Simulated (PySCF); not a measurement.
A side-by-side comparison of computed properties.

First species: C₅H₈S.
InChI=1S/C5H8S/c1-2-4-6-5-3-1/h2,4H,1,3,5H2

Second species: CH11NO2Si3.
SMILES: `NC[SiH2]O[SiH2]O[SiH3]`

Levels: CAM-B3LYP/def2-SVPD for HOMO energy, LUMO energy, HOMO–LUMO gap and static isotropic polarisability; TDDFT CAM-B3LYP/def2-SVPD for lowest singlet excitation; TDA CAM-B3LYP/def2-SVPD for lowest triplet excitation (Tamm–Dancoff). Geometries: GFN2-xTB. Each structure is a single optimised conformer of the isolated species, non-relativistic unless stated. Electronic properties by PySCF.

| property | column X | column Y |
| --- | --- | --- |
| HOMO energy | -8.04 eV | -7.19 eV |
| LUMO energy | 0.74 eV | 1.13 eV |
| HOMO–LUMO gap | 8.78 eV | 8.32 eV |
| lowest singlet excitation | 5.80 eV | 5.22 eV |
| lowest triplet excitation (Tamm–Dancoff) | 5.50 eV | 3.84 eV |
| static isotropic polarisability | 100.0 au | 76.3 au |

Problem. Which column belongs to which species?

Solution. Column X is the second species and column Y the first. The first has 14 atoms and 54 electrons, the second 18 and 82.

Problem. How does each property change from the first species to the second?

Solution. HOMO energy -0.85 eV; LUMO energy -0.39 eV; HOMO–LUMO gap +0.46 eV; lowest singlet excitation +0.58 eV; lowest triplet excitation (Tamm–Dancoff) +1.66 eV; static isotropic polarisability +23.7 au.

On the first: The polarisability is 11.30 Å³ as a volume (1 au = 0.148185 Å³), or 1.41 au for each of the 54 electrons. S1 lies 3.10 eV below the HOMO–LUMO gap; its leading configuration is HOMO→LUMO, weight 0.64.

On the second: The 8 singlets span 5.80 to 7.70 eV, and their oscillator strengths add up to 0.12. The principal polarisabilities are 92.5, 100.8 and 106.8 au; their mean is the isotropic value.

Run times: of two timed runs behind this (TDDFT CAM-B3LYP/def2-SVPD; inputs of 14 to 18 atoms), the shorter took 31 s of wall time and the longer 65 s, on one thread of Arm Neoverse V1 (where recorded). Some hosts were shared with other jobs, which can slow a run.
